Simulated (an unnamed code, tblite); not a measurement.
Series GeCl2X2: gap (eV) at several levels, gas phase, relaxed structures; the unnamed code, xTB through tblite. A dash marks a value that wasn't run or was left out as unsound. The structures are stationary points that may keep the symmetry of their start.

| species | state | geometry | GFN1-xTB | GFN2-xTB | PBE-D4/def2-SVP | r2SCAN-D4/def2-TZVP | PBE0-D4/def2-SVP | PBE0-D4/def2-TZVP |
| --- | --- | --- | --- | --- | --- | --- | --- | --- |
| GeF2Cl2 (GeCl2F2) | singlet | PBE-D4/def2-SVP | 5.87 | 5.25 | 5.28 | 5.92 | 7.82 | 7.78 |
| Ge(OH)2Cl2 (GeCl2O2H2) | singlet | PBE0-D4/def2-SVP | 6.55 | 5.53 | 5.64 | 6.29 | 8.25 | 8.14 |
| Ge(CF3)2Cl2 (GeC2Cl2F6) | singlet | r2SCAN-D4/def2-SVP | 5.91 | 5.60 | 5.65 | 6.16 | 8.14 | 8.02 |
| Ge(iPr)2Cl2 (C6H14Cl2Ge) | singlet | PBE-D4/def2-SVP | 5.58 | 5.46 | 5.58 | 5.90 | 7.83 | 7.56 |
| GeCl2(NHtBu)2 (C8H20Cl2GeN2) | singlet | PBE-D4/def2-SVP | 4.59 | 4.35 | 4.17 | – | 6.57 | – |

Over the 4 species that have every level, the mean is 5.98 at GFN1-xTB, 5.46 at GFN2-xTB, 5.54 at PBE-D4/def2-SVP, 6.07 at r2SCAN-D4/def2-TZVP, 8.01 at PBE0-D4/def2-SVP, 7.88 at PBE0-D4/def2-TZVP. Orbital gaps grow with the share of exact exchange and aren't one observable across functionals.

The unnamed code was a development build.
